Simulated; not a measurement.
Results of a calculation; reference values are marked as such.
All-electron atom: the neptunium ion Np2+ in [Rn] 5f5.

Code: a radial shooting solver on a logarithmic mesh with Libxc functionals. Model: scalar-relativistic Kohn-Sham, LDA (Slater exchange, Perdew-Wang correlation), spin-polarised, spherical densities, finite nucleus; open shells are filled with parallel spins first (spin-orbit coupling, left out, can overturn this in heavy ions); Fermi nuclear charge, rms radius 5.7436 fm.

Energy parts (eV):
part                       energy
total                  -781880.43
kinetic                 922112.78
electron-nucleus      -1981134.50
Hartree                 289846.19
exchange-correlation    -12704.90

Orbitals (lengths in bohr, moments of r in powers of bohr):
orbital,occ.,eigenvalue (eV),<r^2>
1s down,1,-118946.1,0.0002543
1s up,1,-118946.1,0.0002543
2s up,1,-22344.38,0.003793
2s down,1,-22344.36,0.003793
2p up,3,-18517.35,0.003406
2p down,3,-18517.34,0.003406
3s up,1,-5669.116,0.02429
3s down,1,-5668.691,0.02429
3p up,3,-4609.047,0.02613
3p down,3,-4608.609,0.02613
3d up,5,-3699.667,0.02177
3d down,5,-3699.315,0.02177
4s up,1,-1460.310,0.1119
4s down,1,-1459.990,0.1119
4p up,3,-1113.892,0.1310
4p down,3,-1113.597,0.1309
4d up,5,-769.2637,0.1427
4d down,5,-768.9418,0.1426
4f up,7,-405.6602,0.1412
4f down,7,-405.2062,0.1411
5s up,1,-334.5996,0.4772
5s down,1,-333.1160,0.4756
5p up,3,-226.7093,0.6092
5p down,3,-224.8050,0.6065
5d up,5,-114.5015,0.8509
5d down,5,-112.1606,0.8467
6s up,1,-61.4086,2.335
6s down,1,-58.9198,2.367
6p up,3,-35.9027,3.602
6p down,3,-33.9280,3.709
5f up,5,-15.4081,2.565
7s up,0,-14.7197,13.33
7s down,0,-14.0767,13.95
6d up,0,-13.6697,8.654
5f down,0,-13.0465,2.830
6d down,0,-12.6550,9.355

The highest occupied level is 5f up at -15.408 eV. Summed over all electrons, <r^2> = 57.41 bohr^2, which gives a Langevin (diamagnetic) susceptibility term of -45.5 x 10^-6 cm^3/mol. Spin moment in Bohr magnetons: 5. The density falls to 0.001 e/bohr^3 at r = 3.77 bohr.

The calculation behind this took 0.36 s on one thread (processor not recorded).
